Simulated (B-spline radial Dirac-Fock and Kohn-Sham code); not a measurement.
# Electron momentum distribution of Fm⁷⁶⁺: Compton profiles

System: Fm⁷⁶⁺ in the configuration [Ar] 3d6.

Input file task.json (cfg lists n, l and occupation; rrms is the nuclear radius in fm):

```json
{"items": [{
  "Z": 100,
  "q": 76,
  "cfg": [[1, 0, 2], [2, 0, 2], [2, 1, 6], [3, 0, 2], [3, 1, 6], [3, 2, 6]],
  "A": 257,
  "rrms": 5.8852,
  "do": ["scatter"],
  "s": [0.0, 0.05, 0.1, 0.15, 0.2, 0.25, 0.3, 0.35, 0.4, 0.45, 0.5, 0.6, 0.7, 0.8, 0.9, 1.0, 1.1, 1.2, 1.4, 1.6, 1.8, 2.0, 2.5, 3.0, 3.5, 4.0, 5.0, 6.0],
  "pz": [0, 0.1, 0.2, 0.3, 0.4, 0.5, 0.6, 0.8, 1.0, 1.2, 1.4, 1.6, 1.8, 2.0, 2.5, 3.0, 4.0, 5.0, 7.0, 10.0, 15.0, 20.0, 30.0, 40.0, 60.0, 100.0],
  "hv_scatter": [1000, 5000, 8047.8, 10000, 30000, 50000, 100000, 1000000]
}]}
```

Launch: `python xray_run.py task.json out`

Calculated with a radial atomic solver, using the impulse approximation on Dirac-Fock orbitals of the configuration average with a finite nucleus. pz is in atomic units of momentum; subshell profiles are per electron, for a selection of subshells; open shells are spread over both j values by their weights.

```csv
pz,J total,J 1s1/2,J 3p3/2,J 3d3/2,J 3d5/2
7,0.4824,0.00640,0.0293,0.0204,0.0212
10,0.4219,0.00633,0.0240,0.0200,0.0206
15,0.3079,0.00616,0.0124,0.0173,0.0176
20,0.2139,0.00594,0.00471,0.0128,0.0126
30,0.1085,0.00538,0.00161,0.00482,0.00439
40,0.06019,0.00471,0.00147,0.00150,0.00126
60,0.02230,0.00337,0.000540,0.000156,0.000113
100,0.005795,0.00154,4.84e-05,4.69e-06,2.50e-06
```

Q: What is the peak value J(0), and which subshell contributes most to it?

A: J(0) = 0.5448. The 3p3/2 subshell gives the largest part, 23 %.

Mean momentum ⟨p⟩ by subshell (a.u.): 1s1/2 132, 2s1/2 47.1, 2p1/2 60.5, 2p3/2 45.9, 3s1/2 24.0, 3p1/2 28.3, 3p3/2 24.1, 3d3/2 28.7, 3d5/2 27.5.
